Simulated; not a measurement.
Ionisation of the rutherfordium ion Rf6+, [Rn] 5f12, to [Rn] 5f11 as the strength of local exchange is varied. All-electron calculation, scalar-relativistic Kohn-Sham, Slater X-alpha exchange (alpha = 2/3 is LDA exchange), no correlation, spin-polarised, spherical densities, finite nucleus; open shells are filled with parallel spins first (spin-orbit coupling, left out, can overturn this in heavy ions); Fermi nuclear charge, rms radius 5.95 fm (estimated from 0.836 A^(1/3) + 0.57 fm). Program: a radial shooting solver on a logarithmic mesh with Libxc functionals.

| alpha | E(Rf6+) (hartree) | exchange (hartree) | IE (eV) | -e of the level emptied (eV) | <r> of it (bohr) |
|---|---|---|---|---|---|
| 0.563 | -38335.2958 | -472.2146 | 99.509 | 89.260 (5f) | 0.8973 |
| 0.614 | -38378.5530 | -515.5777 | 101.49 | 91.183 (5f) | 0.8922 |
| 0.622 | -38385.3429 | -522.3886 | 101.80 | 91.486 (5f) | 0.8914 |
| 0.667 | -38423.5588 | -560.7444 | 103.56 | 93.204 (5f) | 0.8870 |
| 0.709 | -38459.2616 | -596.6116 | 105.23 | 94.823 (5f) | 0.8830 |
| 0.864 | -38591.3118 | -729.5494 | 111.49 | 100.93 (5f) | 0.8686 |
| 0.988 | -38697.2801 | -836.5460 | 116.64 | 105.96 (5f) | 0.8575 |
| 0.994 | -38702.4150 | -841.7378 | 116.89 | 106.20 (5f) | 0.8570 |

NIST Atomic Spectra Database: 102 +/- 2 eV (theoretical). The Delta-SCF value meets it near alpha = 0.63. Open shells are spherical and high-spin; term and fine-structure splittings are not resolved. Spin-orbit splitting is averaged out at the scalar-relativistic level.

Timing: 16 timed runs behind this took 0.42 to 0.53 s of wall time each (median 0.46 s), on one thread (processor not recorded).
